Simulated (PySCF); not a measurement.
Unrelated species, one level of theory. Computed with PySCF, TDDFT PBE0/def2-SVPD, vertical, gas phase, core orbitals frozen in the response. Geometries: PBE0-D3(BJ)/def2-SVP; one conformer of each isolated species. Triplets are in the Tamm–Dancoff approximation. Atoms past krypton carry core potentials; spin–orbit coupling is left out.

Question: Rank by computed lowest singlet excitation energy, highest first.
A. `C#C[Si](C)(C)C#C`
B. `C1=C[CH2][GeH]([CH2]1)[CH3]`
C. `CC(C)=[O]->[In]([CH3])([CH3])[CH3]`
D. `CN(C)C(=O)C=O`
E. `[C-]#[N+]C=C`

Answer: B (6.51 eV), E (6.29 eV), A (5.97 eV), C (4.03 eV), D (3.27 eV).

```json
{"SMILES": "[CH3][GeH]1[CH2]C=C[CH2]1", "S1 (eV)": "6.51", "α (au)": "87.2", "first f ≥ 0.01 (nm)": "178", "f (S1)": "0.002", "HOMO (eV)": "-6.96", "S1 mainly": "H→L+1 (80%)"}
{"SMILES": "[C-]#[N+]C=C", "S1 (eV)": "6.29", "α (au)": "43.4", "first f ≥ 0.01 (nm)": "197", "f (S1)": "0.023", "HOMO (eV)": "-8.22", "S1 mainly": "H-1→L (100%)"}
{"SMILES": "C#C[Si](C)(C)C#C", "S1 (eV)": "5.97", "α (au)": "93.8", "first f ≥ 0.01 (nm)": "170", "f (S1)": "0.002", "HOMO (eV)": "-7.92", "S1 mainly": "H→L (74%)"}
{"SMILES": "CC(C)=[O]->[In]([CH3])([CH3])[CH3]", "S1 (eV)": "4.03", "α (au)": "119.0", "first f ≥ 0.01 (nm)": "305", "f (S1)": "0.002", "HOMO (eV)": "-6.45", "S1 mainly": "H→L (98%)"}
{"SMILES": "CN(C)C(=O)C=O", "S1 (eV)": "3.27", "α (au)": "64.8", "first f ≥ 0.01 (nm)": "281", "f (S1)": "0.000", "HOMO (eV)": "-7.52", "S1 mainly": "H-1→L (80%)"}
```

H and L stand for HOMO and LUMO.

- `[CH3][GeH]1[CH2]C=C[CH2]1`: Löwdin shares by element: HOMO carbon 82% or more (atoms not listed hold the other 18%); LUMO carbon 79% or more (atoms not listed hold the other 21%).
- `[C-]#[N+]C=C`: Löwdin shares by element: HOMO carbon 74%, nitrogen 18%; LUMO carbon 74%, nitrogen 15%.
- `C#C[Si](C)(C)C#C`: Löwdin shares by element: HOMO carbon 68% or more (atoms not listed hold the other 32%); LUMO carbon 70% or more (atoms not listed hold the other 30%).
- `CC(C)=[O]->[In]([CH3])([CH3])[CH3]`: Löwdin shares by element: HOMO carbon 57% or more, indium 19% (atoms not listed hold the other 24%); LUMO carbon 56% or more, oxygen 30%.
- `CN(C)C(=O)C=O`: Löwdin shares by element: HOMO (one of a set within 0.03 eV) nitrogen 35%, oxygen 27% or more, carbon 14% or more (atoms not listed hold the other 24%); LUMO carbon 46% or more, oxygen 43%.

Timing: 5 timed runs behind this (TDDFT PBE0/def2-SVPD; inputs of 7 to 23 atoms) took 18 s to 5 min of wall time each (median 93 s), on one thread of various AMD EPYC, Arm Neoverse and Intel Xeon processors (where recorded). Some hosts were shared with other jobs.
